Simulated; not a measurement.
Question: Charge is removed step by step from the 6s up level of Ta+, starting from [Xe] 4f14 5d3 6s(up 1, down 0). Code: a radial shooting solver on a logarithmic mesh with Libxc functionals. Model: scalar-relativistic Kohn-Sham, PBE, spin-polarised, spherical densities, finite nucleus; open shells are filled with parallel spins first (spin-orbit coupling, left out, can overturn this in heavy ions); Fermi nuclear charge, rms radius 5.3507 fm. At the starting occupation the eigenvalue is -12.376 eV. Estimate the energy to remove one whole electron from this level, the eigenvalue at the end, and how far E(n) bends from a straight line.

Answer: Delta-SCF 15.687 eV; final eigenvalue -19.078 eV; the deviation from the straight line is -0.837 eV at 0.5 electron removed, the largest on the grid computed. Slater's transition state (half an electron removed) gives 15.675 eV. Integrating minus the eigenvalue over the occupation (Janak's theorem) gives 15.692 eV. In this scalar-relativistic scheme the density is built from large components alone, so the theorem holds only approximately. The mean slope of the eigenvalue, de/dn, is 6.70 eV per electron. Ionisation energy of Ta+ in the NIST Atomic Spectra Database: 16.2 eV (semi-empirical).

Time and hardware: 5 timed runs behind this took 0.32 to 0.33 s of wall time each (median 0.33 s), on one thread (processor not recorded).
